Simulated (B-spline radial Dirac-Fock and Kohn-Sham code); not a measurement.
# How the binding energies of Ds⁸³⁺ add up

System: Ds⁸³⁺, configuration [Ar] 3d9 (predicted ground configuration); nuclear rms radius 6.0522 fm (A = 282).

These are calculated numbers from a radial B-spline solver; the model is ΔSCF Dirac-Fock with Breit, self-energy and vacuum polarisation, finite nucleus, configuration average. Electron correlation is not included. Energies are counted from the vacuum level.

All terms are in eV, carry their sign (relaxation lowers the binding energy) and add up to the binding energy; ⟨r⟩ is the mean radius of the orbital in the initial state.

```
subshell  −ε (Koopmans)  relaxation     Gaunt  retardation      QED  binding energy  ⟨r⟩ (bohr)
      1s       189883.5      -68.17  -1006.49        95.16  -495.58        188408.5       0.010
      2s        43582.3      -22.41   -139.64        11.82   -94.35         43337.7       0.042
   2p1/2        42572.6      -28.83   -229.29        16.27   -18.86         42311.8       0.032
   2p3/2        32709.4      -19.59   -126.82        33.57   -14.66         32581.9       0.045
      3s        16025.0       -3.57    -34.43         3.45   -22.60               ?       0.108
   3p1/2        15571.4       -4.64    -53.40         3.36    -5.42         15511.3       0.100
   3p3/2        13052.6       -2.78    -29.50         8.22    -4.95         13023.6       0.121
      3d        12138.1       -3.80    -19.76         2.89     0.13         12117.6       0.109
```

**Question.** Which binding energy belongs in the row of 3s?

**Answer.** 15967.9 eV, the sum of the terms in that row (to rounding).

For the deepest level, K (1s), the Breit terms make up -0.484 % of the binding energy, QED -0.263 % and orbital relaxation -0.036 %.

Spin-orbit splittings: 2p 9729.9 eV, 3p 2487.7 eV.

Going to the tabulated ground configuration of the next ion removes an electron from M4,5 (3d), computed at 12117.6 eV. NIST lists 11930 ± 190 eV as the ionisation energy of this species (theoretical), -187.56 eV from the computed value, within the stated uncertainty.
